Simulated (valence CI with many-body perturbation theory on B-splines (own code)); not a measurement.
Results of a calculation; reference values are marked as such.
Lv13+: what the settings do

Level of theory: valence CI with perturbative core correlation (CI+MBPT): three valence electrons over a frozen Dirac-Fock core [Rn] 5f14, radial functions for each j: 6 s, 6 p, 5 d, 5 f, 1 g, with the one-electron correlation potential Σ1, the two-electron term Σ2, the three-electron term Σ3, Breit, model QED; selected CI, second order for the rest, scaled by the run's own slope (own B-spline code, finite nucleus).

No measured levels were compared; by estimate terms of the open shell hold to 2 to 4 % of their energy, and close levels can change places. Only levels of the ground parity were solved; by the run's estimate the other parity begins above the list, which can be wrong where configurations are misplaced. The start configuration was taken from a lighter ion of the sequence.

The reference run has the lowest level (6d3/2^3) J=3/2 and an ionisation energy of 224.344 eV. Its largest variational space holds 3201 state functions.

Levels are named by their leading jj configuration (3d3/2^4 stands for four electrons in 3d with j = 3/2), which in mixed levels can hold well under half, so a name can repeat and another be missing. Letters in brackets count levels of one name in rising energy.

Changed runs:
A. core polarisation of operators on → off
B. cutoff of virtual states (hartree) 26912 → 420
C. Breit term on → off
D. Davidson iteration limit 60 → 2 (bad on purpose)

Excitation energies of the reference run in cm⁻¹, and shifts in cm⁻¹:

```tsv
Level	Reference	A	B	C	D
(6d3/2^2 6d5/2) J=5/2 [a]	52801	0	-36	+737	0
(6d3/2^2 6d5/2) J=3/2	59219	0	-36	+709	0
(6d3/2^2 6d5/2) J=7/2	64646	0	-37	+773	0
(6d3/2^2 6d5/2) J=1/2	64907	0	-37	+721	0
(6d3/2^2 6d5/2) J=9/2	65646	0	-36	+761	0
(6d3/2^2 6d5/2) J=5/2 [b]	90197	0	-40	+778	0
(6d3/2 6d5/2^2) J=7/2 [a]	116494	0	-72	+1460	0
(6d3/2 6d5/2^2) J=9/2	121953	0	-73	+1502	0
(6d3/2 6d5/2^2) J=3/2 [a]	126380	0	-73	+1448	0
(6d3/2 6d5/2^2) J=1/2	128291	0	-75	+1452	0
(6d3/2 6d5/2^2) J=5/2 [a]	131826	0	-71	+1418	+0.1
(6d3/2 6d5/2^2) J=11/2	133230	0	-72	+1511	0
Ionisation energy (eV)	224.344	0	-0.038	+0.142	0
```

No effect on these energies: A.

Run D: The Davidson iterations stopped at their limit.

Time and hardware: 5 timed runs behind this (1 unconverged or failed) lasted 42 to 57 s of wall time each (median 52 s), on one thread of Intel Xeon 6975P-C (Granite Rapids). The hosts were shared, so the times are rough.
